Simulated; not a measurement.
Reactions of C3H11N3OW, SMILES `C[N]=[W]([NH2])(=[N]C)[O]C`.

Computed with an electronic-structure code on PBE0-D4/def2-TZVP structures; ΔE is electronic, products minus reactants. CCSD(T)/CBS is the MP2 limit (def2-TZVPP, def2-QZVPP) plus CCSD(T) − MP2 in def2-TZVPP, frozen cores. This one scheme is used for every species. Functionals use def2-TZVPP. def2 core potentials past Kr. For W outer-core shells are correlated without core-valence functions, which leaves a few kJ/mol of doubt a bond. One conformer a species, not always the lowest.

```
                                                                  reaction  PBE0-D4 (kJ/mol)  CCSD(T)/def2-SVP (kJ/mol)  CCSD(T)/CBS(def2) (kJ/mol)
             `C[N]=[W]([NH2])(=[N]C)[O]C` → `C[N]=[W]([NH2])(=[O])[N](C)C`               -62                        -64                         -63
`C[N]=[W]([NH2])(=[N]C)[O]C` + NH₃ → `C[N]=[W]([NH2])([NH2])=[N]C` + CH₃OH                37                         43                          36
  `C[N]=[W]([NH2])(=[N]C)[O]C` + CH₃OH → `C[N]=[W](=[N]C)([O]C)[O]C` + NH₃               -34                        -40                         -34
    `C[N]=[W]([NH2])(=[N]C)[O]C` + H₂O → `C[N]=[W]([OH])(=[N]C)[O]C` + NH₃               -28                        -29                         -24
```

Largest T1 diagnostic: 0.019, for `C[N]=[W]([NH2])(=[O])[N](C)C`.

Wall times of runs on species here (3 to 21 atoms): PBE0-D4/def2-TZVPP single point (8 runs), 0.2 to 13 s each on 2 to 4 threads, plus one NVIDIA H100 GPU for 5 of the runs; PBE0-D4/def2-TZVP relaxation (8 runs), 0.8 s to 2.7 min each on 2 to 4 threads, plus one NVIDIA H100 GPU for 5 of the runs. The processor was AMD EPYC 7R13 (where recorded). Some hosts and some GPUs were shared, and the program was a development build.
